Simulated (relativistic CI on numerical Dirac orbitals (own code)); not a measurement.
**Line list: Electric-dipole lines, Rn IV**

Computed by Dirac-Coulomb-Breit CI, KLI orbitals optimised for each configuration, model QED, valence Slater integrals scaled by 0.85, P86 correlation energy added to each configuration (own radial code, finite nucleus).

Configurations in the expansion (outside the closed core [Xe] 4f14 5d10): 6s2 6p3, 6s 6p4, 6s2 6p2 6d, 6p5, 6s2 6p2 6f, 6s2 6p2 7s, 6s 6p3 6d, 6s2 6p2 7p, 6s2 6p2 5f, 6s2 6p2 8s, 6s2 6p2 7d, 6s 6p3 6f, 6s2 6p2 8p, 6s2 6p 5f 6d, 6s2 6p2 9s, 6s2 6p2 8d, 6s2 6p2 5g, 6s2 6p2 7f, 6s2 6p2 9p, 6s 6p3 7s, 6s2 6p 6d 6f, 6s 6p2 7s2, 6s 6p3 7p, 6s2 6p 5f 5g, 6s 6p3 5f, 6p4 5f, 6s2 6p 6d2, 6s2 6d3, 6s2 6d2 6f, 6s2 6d2 7s, 6s 6p 6d3, 6s2 6d2 7p, 6s2 6p 5f2, 6s2 5f2 6d, 6s2 5f2 6f, 6s2 5f2 7s, 6s 6p 5f2 6d, 6s2 5f2 7p, 6s2 6p 6f2, 6s2 6d 6f2, 6s2 6f3, 6s2 6f2 7s, 6s 6p 6d 6f2, 6s2 6f2 7p, 6s2 6p 5g2, 6s2 5g2 6d, 6s2 5g2 6f, 6s2 5g2 7s, 6s 6p 5g2 6d, 6s2 5g2 7p, 6s2 6p 6d 7s, 6s2 6d 6f 7s, 6s2 6d 7s2, 6s 6p 6d2 7s, 6s2 6d 7s 7p, 6s2 6p 7s2, 6s2 6f 7s2, 6s 6p 6d 7s2, 6s2 7s2 7p. Double excitations out of closed p, d and f shells are left out; levels of such configurations are missing from the list, as are those of other unlisted configurations, and high levels can miss mixing partners. These lack a partner that the ground configuration has and come out too high: 6s2 6p2 5f, 6s2 6p2 8s, 6s2 6p2 7d, 6s 6p3 6f, 6s2 6p2 8p.

```csv
λ vac (nm),Lower,Upper,A (s⁻¹),gf,Branching (%)
45.631,6s2 6p3 2D°_5/2 [3],6s2 6p2 7d 2F_7/2 [136],6.47e+09,1.62e+00,83.9
53.882,6s2 6p3 4S°_3/2 [1],6s2 6p2 6d 2D_3/2 [35],7.12e+09,1.24e+00,48.6
54.046,6s2 6p3 2D°_3/2 [2],6s 6p4 2P_1/2 [76],2.53e+10,2.22e+00,68.9
55.290,6s2 6p3 4S°_3/2 [1],6s2 6p2 6d 2S_1/2 [34],1.41e+10,1.29e+00,69.9
55.471,6s2 6p3 2D°_3/2 [2],6s2 6p2 6d 2D_5/2 [68],4.79e+09,1.32e+00,18.8
55.865,6s2 6p3 2D°_3/2 [2],6s2 6p2 7s 2D_3/2 [66],1.06e+10,1.98e+00,95.5
56.291,6s2 6p3 4S°_3/2 [1],6s2 6p2 6d 2F_5/2 [32],3.94e+09,1.12e+00,25.4
56.302,6s2 6p3 2D°_5/2 [3],6s2 6p2 7s 2P_3/2 [74],1.41e+10,2.68e+00,64.1
56.536,6s2 6p3 2P°_1/2 [4],6s2 6p2 6d 2D_3/2 [79],1.90e+10,3.64e+00,89.7
56.601,6s2 6p3 4S°_3/2 [1],6s2 6p2 6d 4P_3/2 [31],2.33e+10,4.48e+00,91.6
56.909,6s2 6p3 4S°_3/2 [1],6s2 6p2 6d 2P_1/2 [29],1.43e+10,1.39e+00,75.7
57.618,6s2 6p3 2D°_5/2 [3],6s2 6p2 6d 2D_5/2 [68],2.06e+10,6.14e+00,80.8
57.901,6s2 6p3 2D°_5/2 [3],6s2 6p2 6d 2F_7/2 [67],1.83e+10,7.37e+00,100.0
58.012,6s2 6p3 2P°_3/2 [5],6s 6p4 2P_1/2 [119],2.54e+10,2.56e+00,90.9
58.301,6s2 6p3 4S°_3/2 [1],6s2 6p2 7s 4P_5/2 [27],1.23e+10,3.75e+00,90.2
58.615,6s2 6p2 6d 4F_3/2 [6],6s2 6p 6d 7s 4F°_5/2 [253],6.26e+09,1.93e+00,n/a
58.762,6s2 6p3 4S°_3/2 [1],6s2 6p2 6d 2D_5/2 [26],7.87e+09,2.44e+00,82.3
58.970,6s2 6p3 2D°_3/2 [2],6s 6p4 2P_3/2 [48],9.61e+09,2.00e+00,46.3
60.314,6s2 6p2 6d 4F_3/2 [6],6s2 6p 6d2 4G°_5/2 [221],6.95e+09,2.27e+00,81.4
61.403,6s2 6p3 2D°_5/2 [3],6s 6p4 2P_3/2 [48],8.69e+09,1.97e+00,41.8
63.569,6s2 6p3 2D°_3/2 [2],6s 6p4 2D_5/2 [36],5.60e+09,2.04e+00,41.1
66.323,6s2 6p3 2P°_3/2 [5],6s2 6p2 6d 2D_5/2 [85],2.48e+10,9.81e+00,98.8
66.406,6s2 6p3 2D°_5/2 [3],6s 6p4 2D_5/2 [36],7.72e+09,3.06e+00,56.6
66.796,6s2 6p3 2P°_3/2 [5],6s2 6p2 6d 2P_3/2 [84],2.24e+10,6.00e+00,78.5
67.939,6s2 6p3 2D°_3/2 [2],6s2 6p2 6d 2F_5/2 [32],1.15e+10,4.78e+00,74.1
71.888,6s2 6p3 2P°_1/2 [4],6s2 6p2 6d 2D_3/2 [35],5.06e+09,1.57e+00,34.5
71.921,6s2 6p3 2D°_5/2 [3],6s2 6p2 6d 2G_7/2 [30],8.37e+09,5.19e+00,100.0
73.042,6s2 6p3 4S°_3/2 [1],6s 6p4 4P_5/2 [9],3.60e+09,1.73e+00,99.1
121.03,6s2 6p2 5f 4G°_5/2 [19],6s2 6p2 5g 4H_7/2 [99],2.14e+09,3.76e+00,84.5
125.00,6s2 6p2 5f 2F°_7/2 [22],6s2 6p2 5g 2G_9/2 [98],2.16e+09,5.05e+00,87.5
```

Terms are leading LS components. Brackets give the number of a level in order of energy, since labels repeat. The list gives strong lines, with weight on those to low levels, without lines whose two gauges differ by over a factor of 2.5, among the lowest 280 of 7181 levels, so that lines to higher ones, which can be the strongest, are missing, and without lines across small gaps between configurations, and without 6 lines that miss the measured interval by over 3.5 %, start from a term whose rates miss tabulated ones by over 60 %, have gauges far apart or, lacking measured levels, span too small a gap for the errors found; lines with a level outside our table were not tested and can miss by more. Levels whose partners in the same complex of configurations lie outside the list can be far off, and so can their lines. Rates are taken at the computed energies, electric ones in the length gauge.

For a near-neutral ion this model can misplace configurations by up to about 10,000 cm⁻¹ (more where the count of f electrons changes) and terms by 10 to 25 % of their spread. Rates follow the energies as ν³ (E1, M1) or ν⁵ (E2), so they and the lifetimes can be off by large factors. The fine structure of a lone outer electron comes out too small, for d and f at times inverted, and misplaced configurations move strength between like terms.

LS names give the leading component of a level, which can be under half, so a name can repeat, a term be missing and a line seem to break the LS rules.

Time and hardware: the run behind this took 24 s of wall time on one thread of AMD EPYC 7R43 (Zen 3). The host was shared, so the time is rough.
